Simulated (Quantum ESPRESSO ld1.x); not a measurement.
Results of a calculation; reference values are marked as such.
Ac I, configuration [Rn] 6d1 7s2. Code: ld1.x of Quantum ESPRESSO 7.5. Model: non-relativistic Kohn-Sham, revPBE, spin-unpolarised, spherical densities, point nucleus; relativity is left out, which matters for an element this heavy.

Normalised radial functions P(r) = r R(r), r in bohr:

r	5d	6s	6d
0.001275	0.0000	0.0333	0.0000
0.001756	0.0000	0.0439	0.0000
0.002438	0.0001	0.0572	0.0000
0.003357	0.0003	0.0720	0.0001
0.00466	0.0008	0.0878	0.0002
0.00647	0.0021	0.1006	0.0006
0.00891	0.0050	0.1044	0.0014
0.01237	0.0121	0.0904	0.0034
0.01703	0.0276	0.0497	0.0078
0.02364	0.0610	-0.0235	0.0173
0.03282	0.1249	-0.1128	0.0353
0.0452	0.2272	-0.1678	0.0643
0.06275	0.3612	-0.1206	0.1021
0.08641	0.4534	0.0493	0.1277
0.12	0.3699	0.2241	0.1030
0.1665	-0.0015	0.1564	-0.0032
0.2293	-0.4881	-0.1671	-0.1396
0.3183	-0.6310	-0.3263	-0.1714
0.4384	-0.0960	0.0353	-0.0060
0.6086	0.7776	0.4764	0.2331
0.8448	1.1986	0.2294	0.2633
1.163	0.9187	-0.5059	-0.0110
1.615	0.4057	-0.9037	-0.3996
2.224	0.1049	-0.6731	-0.6130
3.088	0.0130	-0.2608	-0.5653
4.286	0.0007	-0.0526	-0.3822
5.902	0.0000	-0.0052	-0.1939
8.194	0.0000	-0.0002	-0.0640
11.28	0.0000	0.0000	-0.0137
15.66	0.0000	0.0000	-0.0014

5d: eigenvalue -87.661 eV, 2 radial nodes at r = 0.166, 0.455 bohr, <r> = 0.951 bohr, 90 % of the charge inside 1.38 bohr. 6s: eigenvalue -32.410 eV, 5 radial nodes at r = 0.0216, 0.0799, 0.197, 0.429, 0.939 bohr, <r> = 1.80 bohr, 90 % of the charge inside 2.55 bohr. 6d: eigenvalue -3.615 eV, 3 radial nodes at r = 0.165, 0.442, 1.15 bohr, <r> = 3.15 bohr, 90 % of the charge inside 4.90 bohr.

The calculation behind this took 1.4 s of wall time on one thread (processor not recorded).
